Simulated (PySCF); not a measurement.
Substituent chemical shifts

Parent skeleton `[CH3:1][CH:2]=[CH:3][C:4]([CH3:5])([CH3:6])[SiH3:7]`; one hydrogen on atom 3 is replaced by X. Hydrogens on one atom are averaged.

Isolated molecule, fast rotation and ring inversion assumed for equivalent nuclei, single conformer, no relativistic terms. Coordinates at the GFN2-xTB level; NMR shieldings at PBE0/pcSseg-1/GIAO; PySCF.

δ = σ(ref) − σ, references computed at the same level: TMS for ¹³C, ²⁹Si, ¹H.

Parent (X = H): C1 22.8, C2 128.4, C3 146.6, C4 27.8, C5/C6 26.9, Si7 -50.3, H(C1) 1.88, H(C2) 5.56, H(C5)/H(C6) 1.18 ppm. Effects are Δδ = δ(X) − δ(H), positive for deshielding.

(1) Give Δδ (ppm) for X = OSiH3, CH2OH, CN, OCH3, CH3, Cl.

(2) Which position responds most, and to which substituents?

## Answers

(1) 
```csv
X,SMILES,C1,C2,C3,C4,C5/C6,Si7,H(C1),H(C2),H(C5)/H(C6)
OSiH3,C/C=C(\O[SiH3])C(C)(C)[SiH3],-8.3,-25.9,+22.9,+5.4,+0.2,-1.2,-0.06,-0.89,+0.04
CH2OH,C/C=C(\CO)C(C)(C)[SiH3],-6.1,-3.3,+8.8,-0.8,+1.1,-5.1,+0.05,+0.01,+0.04
CN,C/C=C(\C#N)C(C)(C)[SiH3],-0.8,+19.0,-16.5,+1.8,-0.3,+2.5,+0.41,+0.73,+0.16
OCH3,C/C=C(/OC)C(C)(C)[SiH3],-8.6,-32.2,+22.9,+5.3,-1.6,-10.4,+0.06,-1.28,+0.25
CH3,C/C=C(\C)C(C)(C)[SiH3],-6.6,-6.2,+5.9,+4.6,+0.1,-0.9,-0.16,-0.05,+0.02
Cl,C/C=C(\Cl)C(C)(C)[SiH3],-4.7,-6.4,+9.4,+7.2,+0.8,+1.9,+0.17,+0.03,+0.14
```

(2) C2: from -32.2 ppm with OCH3 to +19.0 ppm with CN.

Run times: 7 timed runs behind this (PBE0/pcSseg-1 NMR shielding; inputs of 21 to 25 atoms) needed 29 s to 3.2 min of wall time each (median 2.7 min), on one thread of Intel Xeon 6975P-C or Intel Xeon at 2.5 GHz. The hosts were shared, so the times are rough.
